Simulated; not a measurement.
Compare A (`[SiH3][CH2][Ga]1[CH2][NH]1`) with its isomer B (`C[Si@H]1N[C@@H]1[GaH2]`).

Isolated molecules relaxed with PBE0-D4/def2-TZVP; ΔE leaves out vibrations. CBS: MP2 limit from def2 TZ/QZ plus the TZ coupled-cluster correction, frozen cores. Functionals use def2-TZVPP. B3LYP here is the variant with VWN-RPA as its local correlation; programs differ in this. For Ga outer-core shells are correlated without core-valence functions, which leaves a few kJ/mol of doubt a bond. Scalar relativity is left out up to krypton. Each species was taken in one conformer, which may not be the lowest.

Problem. Which is lower in electronic energy at CCSD(T)/CBS, and by how much? (Estimate.)

Solution. The program gave: B, by 41.9 kJ/mol.

Problem. Give E(B) − E(A) in kJ/mol with CCSD/def2-TZVPP, PBE-D4, CCSD(T)/def2-TZVPP, B3LYP-D4, PBE0-D4, B2PLYP, B3LYP. (An estimate is asked.)

Solution. The calculation gave: CCSD/def2-TZVPP -46.0, PBE-D4 -50.3, CCSD(T)/def2-TZVPP -43.5, B3LYP-D4 -51.7, PBE0-D4 -54.8, B2PLYP -46.3, B3LYP -48.2. None reverses the order clearly.

Largest T1 diagnostic: 0.015.

The D4 term adds −3.5 kJ/mol with B3LYP and −1.9 kJ/mol with PBE0; it sums over pairs of atoms, weighted by their polarisabilities, and B3LYP, whose exchange is more repulsive, gets the larger term. From PBE to PBE0 (25 % exact exchange), in def2-TZVPP and without D4, E(B) − E(A) moves by −4.8 kJ/mol.

Wall times of runs on species here (13 atoms): PBE-D4/def2-TZVPP single point (2 runs), 2.6 to 3 s each; PBE0-D4/def2-TZVPP single point (2 runs), 3.2 to 3.9 s each; B3LYP-D4/def2-TZVPP single point (2 runs), 4 to 6.5 s each; PBE0-D4/def2-TZVP relaxation (2 runs), 30 to 70 s each. They ran on one NVIDIA H100 GPU, with 2 threads of AMD EPYC 7R13. The hosts and some GPUs were shared, so the times are rough. The program was a development build.
